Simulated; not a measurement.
H6InN (SMILES N.[InH3]) moved off its minimum; all values from the program, cores frozen in correlated methods. Elements past Kr take the def2 small-core potentials, without spin–orbit coupling.
(charge 0, multiplicity 1)
```xyz
8

In    -0.2929    -0.0300     0.2328
H      0.5365    -0.8116     1.5449
H     -0.6824     1.6369     0.3604
H     -1.2346    -1.0235    -0.8601
N      1.6440     0.2239    -1.1977
H      1.3965     0.7132    -2.0579
H      2.0745    -0.6653    -1.3819
H      2.3264     0.8009    -0.7664
```

Q: Give the forces (eV/Å), the total energy and the dipole at CCSD(T)/def2-TZVPPD.

A: 
| atom | Fx | Fy | Fz |
|---|---|---|---|
| In1 | -0.012 | -0.347 | -0.134 |
| H2 | 0.177 | -0.146 | 0.243 |
| H3 | -0.107 | 0.586 | 0.033 |
| H4 | -0.073 | -0.102 | -0.126 |
| N5 | -0.886 | 0.264 | -0.284 |
| H6 | 0.051 | -0.512 | 0.016 |
| H7 | 0.095 | -0.273 | -0.383 |
| H8 | 0.754 | 0.529 | 0.635 |
Energy -247.5315 hartree, dipole 4.69 D.
